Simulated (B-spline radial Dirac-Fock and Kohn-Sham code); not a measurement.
**Relativistic shifts of the levels of Ts**

System: atomic tennessine, configuration [Rn] 5f14 6d10 7s2 7p5 (predicted ground configuration).

Both columns are ΔSCF binding energies of the configuration average from a radial atomic solver: non-relativistic Hartree-Fock with a point nucleus, and Dirac-Fock with a finite nucleus and the Coulomb interaction alone, averaged over the two j levels with weights 2j+1.

| shell | Hartree-Fock (eV) | Dirac-Fock (eV) | shift (eV) | shift (%) |
| --- | --- | --- | --- | --- |
| 1s | 166272.2 | 217219.6 | +50947.38 | +30.64 |
| 2s | 30486.8 | 45348.7 | +14861.84 | +48.75 |
| 2p | 29691.5 | 34964.5 | +5273.05 | +17.76 |
| 3s | 8434.2 | 12380.6 | +3946.46 | +46.79 |
| 3p | 8026.3 | 9559.8 | +1533.45 | +19.11 |
| 3d | 7271.5 | 7232.2 | -39.27 | -0.54 |
| 4s | 2500.5 | 3675.4 | +1174.96 | +46.99 |
| 4p | 2295.5 | 2740.6 | +445.08 | +19.39 |
| 4d | 1912.6 | 1892.8 | -19.80 | -1.04 |
| 4f | 1371.9 | 1252.9 | -118.98 | -8.67 |
| 5s | 680.5 | 1023.8 | +343.32 | +50.45 |
| 5p | 586.6 | 703.5 | +116.91 | +19.93 |
| 5d | 414.9 | 395.8 | -19.16 | -4.62 |
| 5f | 187.3 | 147.8 | -39.53 | -21.11 |
| 6s | 141.9 | 222.7 | +80.72 | +56.87 |
| 6d | 45.59 | 35.42 | -10.17 | -22.30 |
| 7s | 17.85 | 29.81 | +11.96 | +66.99 |
| 7p | 9.05 | 10.12 | +1.07 | +11.82 |

Relativity binds 1s, 2s, 2p, 3s, 3p, 4s, 4p, 5s, 5p, 6s, 7s, 7p more strongly, among those listed most of all 7s in relative terms, and 3d, 4d, 4f, 5d, 5f, 6d more weakly, because the contracted s and p shells screen the nucleus better.

Values without a named source are computed, but for edge energies of neutral atoms, which are taken from tables.
